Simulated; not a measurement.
Born–Oppenheimer molecular dynamics of AlH₆NO₃ (11 atoms, charge 0, multiplicity 1). It starts from a rough guess of a transition structure, not a stationary point.

Theory: UKS PBE0/6-31G.

| Property | Result |
| --- | --- |
| ensemble | NVE (velocity Verlet) |
| time step | 0.5 fs |
| steps asked | 150 |
| starting velocities drawn for | 1000 K |
| seed | 532535 |

Frames 5 fs apart, positions in Å, forces in eV/Å.

Velocities at 10 fs (Å/ps):

```
Al 4.83 5.43 -10.88
O -14.36 -3.90 20.84
O 4.86 -8.17 4.59
O -0.88 -6.59 0.93
H 45.68 73.61 -60.46
N -2.58 5.17 -7.12
H 26.20 -35.46 -7.04
H -5.23 12.71 0.72
H -6.22 -2.05 -11.43
H -27.78 11.62 29.88
H 38.87 18.49 20.07
```

```xyz
11
Properties=species:S:1:pos:R:3:forces:R:3 time_fs=10 energy_less_start_eV=-0.729 T=1626
Al 0.026 -0.643 0.387 1.10 1.70 -3.13
O 0.989 -0.082 -1.194 -0.60 -1.02 0.64
O 0.991 -1.055 1.744 -1.57 -0.44 -0.38
O -1.288 -1.563 -0.054 -1.06 -0.42 -0.07
H 0.141 1.392 -0.883 1.59 -0.82 -2.65
N -0.376 1.613 -0.094 -1.49 0.47 4.34
H 0.810 -0.473 -2.074 0.27 -0.10 0.59
H 1.711 -0.579 2.082 1.77 0.77 0.97
H -2.057 -2.111 -0.172 0.30 0.14 0.17
H -1.322 1.955 -0.223 0.08 -0.13 -0.05
H 0.152 2.206 0.559 -0.40 -0.16 -0.42
11
Properties=species:S:1:pos:R:3:forces:R:3 time_fs=15 energy_less_start_eV=-0.416 T=1360
Al 0.053 -0.610 0.322 -0.53 0.15 -0.05
O 0.916 -0.111 -1.098 1.04 -0.19 -1.18
O 1.011 -1.093 1.766 0.41 1.74 -0.07
O -1.297 -1.597 -0.049 0.69 0.80 0.31
H 0.255 1.687 -1.091 -2.81 -1.03 3.05
N -0.381 1.646 -0.113 2.23 0.11 -1.12
H 0.983 -0.600 -1.918 0.35 -0.32 -0.28
H 1.748 -0.516 2.126 -1.09 -1.07 -0.53
H -2.065 -2.114 -0.208 -0.34 -0.27 0.09
H -1.347 1.982 -0.093 0.37 -0.02 -0.55
H 0.192 2.199 0.528 -0.33 0.11 0.31
11
Properties=species:S:1:pos:R:3:forces:R:3 time_fs=20 energy_less_start_eV=0.042 T=961
Al 0.074 -0.577 0.260 -3.81 -2.37 6.00
O 0.860 -0.145 -1.030 5.04 -0.49 -7.65
O 1.025 -1.113 1.780 -1.95 0.59 -1.89
O -1.300 -1.621 -0.041 0.70 0.92 0.29
H -0.029 1.788 -0.997 1.84 -0.12 -3.85
N -0.365 1.678 -0.125 -1.58 0.07 6.09
H 1.254 -0.752 -1.727 -0.53 1.42 1.23
H 1.715 -0.567 2.143 0.76 0.42 0.40
H -2.086 -2.135 -0.209 0.27 0.18 0.21
H -1.322 1.999 -0.065 -0.39 -0.11 0.05
H 0.181 2.220 0.579 -0.35 -0.51 -0.88
11
Properties=species:S:1:pos:R:3:forces:R:3 time_fs=25 energy_less_start_eV=0.159 T=867
Al 0.063 -0.562 0.245 -3.69 -1.98 5.98
O 0.869 -0.179 -1.056 3.00 1.74 -4.51
O 1.018 -1.119 1.772 -0.81 1.36 -1.34
O -1.291 -1.631 -0.027 0.74 1.07 0.31
H -0.101 1.788 -1.201 -0.09 -0.61 4.21
N -0.370 1.707 -0.084 -1.47 -1.01 -3.51
H 1.492 -0.734 -1.460 1.49 -0.92 -1.48
H 1.743 -0.604 2.187 -0.44 -0.33 -0.31
H -2.082 -2.139 -0.167 0.10 0.08 0.16
H -1.357 1.995 -0.045 0.40 -0.15 0.41
H 0.177 2.233 0.561 0.77 0.73 0.09
11
Properties=species:S:1:pos:R:3:forces:R:3 time_fs=30 energy_less_start_eV=-0.857 T=1731
Al 0.023 -0.564 0.281 0.47 -0.45 1.08
O 0.937 -0.201 -1.157 2.81 -0.81 -0.82
O 0.994 -1.107 1.741 -0.49 1.19 -0.80
O -1.272 -1.625 -0.009 0.12 0.83 0.23
H -0.080 1.652 -0.978 0.54 -0.40 -2.15
N -0.396 1.723 -0.058 0.60 -0.47 3.30
H 1.804 -0.701 -1.335 -1.90 1.03 0.06
H 1.740 -0.677 2.207 -0.56 -0.27 -0.39
H -2.062 -2.131 -0.091 -0.25 -0.18 0.07
H -1.360 1.974 0.065 -0.30 0.33 -0.07
H 0.265 2.327 0.485 -1.04 -0.81 -0.51
11
Properties=species:S:1:pos:R:3:forces:R:3 time_fs=35 energy_less_start_eV=-0.372 T=1323
Al -0.015 -0.570 0.329 2.80 1.23 -1.70
O 1.033 -0.226 -1.271 -2.33 0.65 2.01
O 0.959 -1.081 1.696 -1.37 0.25 -0.94
O -1.254 -1.610 0.012 -1.78 -0.42 -0.11
H 0.012 1.466 -1.064 -1.77 0.55 3.18
N -0.420 1.720 0.004 0.72 -3.06 -3.15
H 1.923 -0.551 -1.250 1.11 -0.44 -0.23
H 1.690 -0.759 2.184 1.03 0.42 0.73
H -2.050 -2.134 0.008 0.35 0.17 0.02
H -1.391 2.011 0.159 0.56 -0.05 -0.71
H 0.241 2.347 0.392 0.67 0.71 0.90
11
Properties=species:S:1:pos:R:3:forces:R:3 time_fs=40 energy_less_start_eV=-0.013 T=1011
Al -0.029 -0.566 0.361 2.68 1.38 -3.42
O 1.109 -0.246 -1.356 -0.89 -0.04 2.68
O 0.915 -1.046 1.645 2.44 0.58 2.64
O -1.258 -1.596 0.031 -1.59 -0.17 -0.28
H -0.162 1.316 -0.793 1.31 -0.53 -4.01
N -0.429 1.683 0.046 0.03 0.69 4.07
H 2.080 -0.440 -1.226 -1.16 0.15 -0.10
H 1.698 -0.826 2.210 -1.47 -0.47 -1.01
H -2.021 -2.141 0.112 -0.26 -0.26 -0.01
H -1.360 2.052 0.110 -0.53 -0.11 -0.15
H 0.240 2.395 0.410 -0.55 -1.22 -0.40
11
Properties=species:S:1:pos:R:3:forces:R:3 time_fs=45 energy_less_start_eV=0.427 T=637
Al -0.021 -0.550 0.364 0.86 1.23 -4.30
O 1.163 -0.266 -1.403 -2.09 0.24 2.59
O 0.891 -1.007 1.621 0.38 -0.15 1.28
O -1.287 -1.587 0.047 -1.06 0.21 -0.28
H -0.150 1.209 -0.987 0.10 1.82 3.12
N -0.441 1.633 0.117 -0.81 -3.39 -4.46
H 2.122 -0.303 -1.205 -0.27 0.04 -0.03
H 1.613 -0.937 2.185 1.50 -0.02 1.32
H -2.010 -2.177 0.209 0.01 -0.05 -0.01
H -1.383 2.048 0.026 0.57 -0.42 0.48
H 0.229 2.304 0.417 0.82 0.49 0.29
11
Properties=species:S:1:pos:R:3:forces:R:3 time_fs=50 energy_less_start_eV=0.042 T=970
Al -0.004 -0.524 0.329 0.41 -0.32 -3.82
O 1.183 -0.281 -1.411 -2.20 0.35 2.63
O 0.888 -0.968 1.629 1.85 0.07 2.32
O -1.332 -1.574 0.059 -0.39 0.66 -0.14
H -0.090 1.444 -0.719 1.70 -1.12 -5.88
N -0.454 1.541 0.134 0.17 0.86 3.61
H 2.126 -0.183 -1.190 0.13 -0.14 0.05
H 1.613 -1.062 2.251 -0.54 0.00 -0.42
H -1.992 -2.222 0.305 0.36 0.26 -0.05
H -1.358 1.980 0.043 -0.41 -0.09 0.61
H 0.274 2.206 0.470 -1.08 -0.52 1.09
11
Properties=species:S:1:pos:R:3:forces:R:3 time_fs=55 energy_less_start_eV=-0.489 T=1424
Al 0.017 -0.501 0.262 0.74 -1.75 -1.68
O 1.173 -0.291 -1.380 -0.58 0.77 2.42
O 0.907 -0.926 1.664 0.82 0.38 0.79
O -1.381 -1.549 0.067 0.73 1.55 -0.43
H 0.060 1.542 -0.937 -1.77 -0.66 3.33
N -0.450 1.450 0.152 2.03 1.04 -3.33
H 2.132 -0.080 -1.171 -1.21 -0.48 -0.28
H 1.577 -1.220 2.303 -0.82 0.32 -0.88
H -1.929 -2.245 0.401 0.00 -0.24 0.18
H -1.387 1.869 0.178 0.17 -0.59 -0.23
H 0.155 2.030 0.748 -0.12 -0.34 0.10
11
Properties=species:S:1:pos:R:3:forces:R:3 time_fs=60 energy_less_start_eV=-0.691 T=1603
Al 0.044 -0.494 0.179 1.13 -3.50 0.49
O 1.142 -0.292 -1.315 -2.75 -0.17 1.22
O 0.929 -0.876 1.703 -1.89 2.09 -2.37
O -1.422 -1.505 0.071 0.48 0.88 -0.08
H -0.077 1.538 -0.685 3.09 2.21 -6.38
N -0.419 1.376 0.138 -3.82 -0.65 8.76
H 2.041 -0.059 -1.178 1.76 0.18 0.04
H 1.485 -1.344 2.276 1.00 -0.96 0.86
H -1.820 -2.268 0.513 0.46 0.43 -0.22
H -1.400 1.631 0.269 -0.06 -0.41 -0.79
H -0.006 1.767 1.015 0.60 -0.10 -1.51
11
Properties=species:S:1:pos:R:3:forces:R:3 time_fs=65 energy_less_start_eV=-0.683 T=1592
Al 0.081 -0.516 0.101 -0.30 -3.27 2.88
O 1.091 -0.290 -1.233 3.40 0.72 -1.49
O 0.938 -0.806 1.723 0.13 -0.47 -0.43
O -1.455 -1.446 0.072 0.74 0.72 -0.15
H 0.026 1.764 -0.811 -1.51 -1.55 4.11
N -0.418 1.304 0.179 0.19 1.65 -2.88
H 2.074 -0.069 -1.218 -1.98 -0.76 -0.31
H 1.416 -1.527 2.234 -1.07 1.41 -1.29
H -1.631 -2.235 0.598 0.00 0.07 -0.14
H -1.441 1.326 0.200 0.20 0.48 -0.08
H -0.016 1.528 1.088 0.20 1.00 -0.22
```

Of the whole run (75 fs, mean temperature of the second half 1330 K): The conserved energy stayed within 1.1 meV per atom of its start (net change 0.34 meV per atom), so the integration is sound. The kinetic energy rose, since the run started high on the potential surface and went downhill. A run of 0.075 ps of so small a system gives no equilibrium averages. The orbitals were unrestricted but ended closed-shell. Limits of this set-up: no polarisation functions.

Run time: 7.4 min on 1 thread of Intel(R) Xeon(R) 6975P-C (Granite Rapids), with other jobs on the host, peak memory 0.21 GiB.
